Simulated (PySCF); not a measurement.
C4H8F2O2.
Numbering: `[CH3:1][CH:2]([O:3][CH2:4][F:5])[O:6][CH2:7][F:8]`

Geometry (PBE0-D3(BJ)/def2-SVP, Å), atoms numbered from 1 in this order:
```xyz
16
C4H8F2O2 angstrom
C     -0.2830    1.8125    0.7714
C      0.0901    0.4277    0.3191
O      1.4074    0.4657   -0.1523
C      1.8971   -0.7167   -0.6421
F      1.9075   -1.6852    0.3285
O     -0.7608   -0.0031   -0.7223
C     -1.6127   -1.0248   -0.4088
F     -2.6258   -0.5897    0.4035
H     -1.3093    1.8033    1.1610
H      0.4068    2.1571    1.5537
H     -0.2280    2.5000   -0.0844
H      0.0188   -0.2994    1.1510
H      1.2847   -1.0980   -1.4779
H      2.9313   -0.5241   -0.9637
H     -1.0910   -1.8413    0.1276
H     -2.0501   -1.3875   -1.3518
```

Computed with delta-SCF UKS SCAN, pcX-2 on the ionised atom, pcseg-1 elsewhere, spin-free X2C (PySCF). Vertical ΔSCF values, vacuum level as zero.

Some binding energies are withheld.

```
atom(s)     bonded to  level  binding energy (eV)
     C1     C and 3 H   C 1s                    ?
     C2  2 O, C and H   C 1s               293.96
  C4/C7  F, O and 2 H   C 1s               294.75
  O3/O6           2 C   O 1s                    ?
  F5/F8             C   F 1s               692.78
```

Question: What is the C 1s binding energy of C1?

Answer: 290.93 eV (methyl carbon). The nearest listed C 1s value is that of C2; the shift against it is -3.03 eV.

Question: Fill in O 1s for O3/O6.

Answer: 539.22 eV (ether oxygen).

Lowest listed C 1s: C1, bonded to C and 3 H. Highest, 3.82 eV above it: C4/C7, bonded to F, O and 2 H. The widest gap between neighbouring values is 3.03 eV, between 290.93 and 293.96 eV. Summing the Pauling electronegativity differences to the bonded atoms, each weighted by its formal bond order, gives -1.05 for the lowest site and +1.62 for the highest; no listed site has a larger sum than the highest.

Question: Which effective nuclear charge Zeff reproduces each element's mean 1s value in the hydrogen-like formula E = 13.606 eV × Zeff²?

Answer: C (Z = 6): mean 293.6 eV, Zeff = 4.65, Z − Zeff = 1.35; O (Z = 8): mean 539.2 eV, Zeff = 6.30, Z − Zeff = 1.70; F (Z = 9): mean 692.8 eV, Zeff = 7.14, Z − Zeff = 1.86. Means run over the listed sites, weighted by atom count.

Topologically equivalent atoms share the value of their first member; where this conformer doesn't relate them by symmetry, their own values could differ. Geometry: PBE0-D3(BJ)/def2-SVP, one conformer, isolated molecule.

The PySCF run behind this (16 atoms in its input) took 95 s (wall time) on one thread of Arm Neoverse N1, with a peak memory of 0.74 GiB. The host was shared, so the time is rough.
